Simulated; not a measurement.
No III, configuration [Rn] 5f14.

All-electron calculation, scalar-relativistic Kohn-Sham, BLYP, spin-polarised, spherical densities, point nucleus. Program: a radial shooting solver on a logarithmic mesh with Libxc functionals.

Energy parts (eV):
| part | energy |
|---|---|
| total | -995752.16 |
| kinetic | 1239459.79 |
| electron-nucleus | -2583046.06 |
| Hartree | 363434.45 |
| exchange-correlation | -15600.34 |

Orbitals (lengths in bohr, moments of r in powers of bohr):
[
 {"orbital": "1s", "occ.": "2", "eigenvalue (eV)": "-150502.1", "<r^4>": "1.093e-07"},
 {"orbital": "2s", "occ.": "2", "eigenvalue (eV)": "-29332.54", "<r^4>": "0.00001417"},
 {"orbital": "2p", "occ.": "6", "eigenvalue (eV)": "-23270.94", "<r^4>": "0.00001473"},
 {"orbital": "3s", "occ.": "2", "eigenvalue (eV)": "-7647.299", "<r^4>": "0.0004997"},
 {"orbital": "3p", "occ.": "6", "eigenvalue (eV)": "-6005.832", "<r^4>": "0.0006588"},
 {"orbital": "3d", "occ.": "10", "eigenvalue (eV)": "-4822.286", "<r^4>": "0.0005177"},
 {"orbital": "4s", "occ.": "2", "eigenvalue (eV)": "-2067.895", "<r^4>": "0.009612"},
 {"orbital": "4p", "occ.": "6", "eigenvalue (eV)": "-1535.240", "<r^4>": "0.01431"},
 {"orbital": "4d", "occ.": "10", "eigenvalue (eV)": "-1084.212", "<r^4>": "0.01752"},
 {"orbital": "4f", "occ.": "14", "eigenvalue (eV)": "-633.9202", "<r^4>": "0.01738"},
 {"orbital": "5s", "occ.": "2", "eigenvalue (eV)": "-488.9607", "<r^4>": "0.1531"},
 {"orbital": "5p", "occ.": "6", "eigenvalue (eV)": "-317.3135", "<r^4>": "0.2664"},
 {"orbital": "5d", "occ.": "10", "eigenvalue (eV)": "-161.4617", "<r^4>": "0.5101"},
 {"orbital": "5f", "occ.": "14", "eigenvalue (eV)": "-20.7671", "<r^4>": "4.275"},
 {"orbital": "6s", "occ.": "2", "eigenvalue (eV)": "-79.1357", "<r^4>": "3.803"},
 {"orbital": "6p", "occ.": "6", "eigenvalue (eV)": "-40.6328", "<r^4>": "11.43"}
]

The highest occupied level is 5f at -20.767 eV. Summed over all electrons, <r^2> = 51.42 bohr^2, which gives a Langevin (diamagnetic) susceptibility term of -40.7 x 10^-6 cm^3/mol. For comparison, the ionisation energy in NIST's Atomic Spectra Database is 25.8 eV (semi-empirical). In exact Kohn-Sham theory the highest level is minus the ionisation energy, but local and semilocal functionals leave it too shallow, through self-interaction and a potential that decays too fast; potentials with the right tail come closer.

Beside tabulated values, note that scalar-relativistic runs lack spin-orbit coupling.

The calculation behind this took 0.43 s (wall time) on one thread (processor not recorded).
